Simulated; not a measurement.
Input (r2SCAN/def2-TZVPD):

Input:
```yaml
crystal:
  periodic: [false, false, false]
  atoms:
    - {symbol: Cl, position_ang: [-0.00000000, -0.00000000, -1.45740920]}
    - {symbol: Br, position_ang: [0.00000000, 0.00000000, 0.70788447]}
basis:
  gaussian:
    orbitals: def2-TZVPD
hamiltonian:
  xc: {name: r2SCAN}
magnetization: {spin_polarized: true, initial_magnetization: 2}
```

Output:

```
WARN dft: RAYON_NUM_THREADS=1 ignored (pool sized by the plan → 1); use --threads N
Functional definition: r2SCAN
integrals: 0.03 GiB planned
700 factors; their error is unknown
mean field: 0.34 GiB planned
mean field evaluation 1: about -82564.9852 eV, gradient 8.4e0 eV
mean field evaluation 2: about -82563.4913 eV, gradient 1.8e1 eV
mean field evaluation 4: about -82565.2886 eV, gradient 8.4e-1 eV
mean field evaluation 8: about -82565.2851 eV, gradient 2.4e-2 eV
mean field evaluation 16: about -82565.2851 eV, gradient 5.8e-6 eV
mean field -82565.28511477 eV, -3034.2182632073 hartree, gradient 1.2e-5 eV, S^2 2.006308; 1 other end points of the search recorded, 0 dependent functions left out
reference -82565.28514011 eV, -3034.2182641389 hartree; 27, 25 occupied and 76, 78 virtual orbitals, 700 factors
Total energy: -82565.28514011 eV, -3034.2182641389 hartree
```
